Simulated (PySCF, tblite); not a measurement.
Isomers of C9H10O2. Method: GFN2-xTB as coded in tblite; computed harmonic values from a numerical Hessian at the method's own geometry, unscaled. This tight-binding method is rough: wavenumbers can miss measured ones by several per cent, in bad cases by 10 to 20. One conformer each.

Electronic energies: PBE0/pcSseg-1 single points on the GFN2-xTB geometries (PySCF, gas phase).

```tsv
SMILES	electronic energy, lowest = 0 (kcal/mol)
O=Cc1ccc(C2CCC2)o1	26.1
COc1ccc(C(C)=O)cc1	0.0
C=CC1=CC(C(=O)OC)=CC1	19.4
```

Problem. How do GFN2-xTB zero-point energies change the relative energies?

Solution. 
```tsv
SMILES	ZPE (kcal/mol)	of it from modes above 1550 cm⁻¹	electronic (kcal/mol)	with ZPE, lowest = 0 (kcal/mol)	lowest mode (cm⁻¹)	rings
COc1ccc(C(C)=O)cc1	103.8	50.5	0.0	0.0	35	1
C=CC1=CC(C(=O)OC)=CC1	102.5	50.8	19.4	18.1	43	1
O=Cc1ccc(C2CCC2)o1	105.2	48.0	26.1	27.5	30	2
```

The zero-point energies span 2.7 kcal/mol, from `C=CC1=CC(C(=O)OC)=CC1` to `O=Cc1ccc(C2CCC2)o1`. The order is unchanged.

Problem. And how do the electronic energies of GFN2-xTB itself compare?

Solution. `COc1ccc(C(C)=O)cc1` 0.0; `C=CC1=CC(C(=O)OC)=CC1` 18.7; `O=Cc1ccc(C2CCC2)o1` 9.1 kcal/mol, lowest = 0. Against the energies above, taken from the same isomer `COc1ccc(C(C)=O)cc1`, the largest difference is 17.0 kcal/mol.

Problem. What do entropy and thermal enthalpy add at 298.15 K and 1 bar (rigid rotor, harmonic oscillator, one conformer each)?

Solution. 
| SMILES | point group | symmetry number | S (cal/(mol K)) | H − H(0) (kcal/mol) | ZPE + H − H(0) − TS (kcal/mol) |
| --- | --- | --- | --- | --- | --- |
| COc1ccc(C(C)=O)cc1 | Cs | 1 | 102.2 | 7.33 | 80.6 |
| C=CC1=CC(C(=O)OC)=CC1 | Cs | 1 | 106.4 | 7.72 | 78.5 |
| O=Cc1ccc(C2CCC2)o1 | Cs | 1 | 100.7 | 6.83 | 82.0 |

Wall-clock times with 21 atoms in the input, where recorded: PBE0/pcSseg-1 NMR shielding in PySCF (3 runs), 49 to 77 s each. They ran on one thread of Arm Neoverse V1 or Intel Xeon 6975P-C (where recorded). The times give a sense of scale. Some hosts were shared with other jobs, which can slow a run.
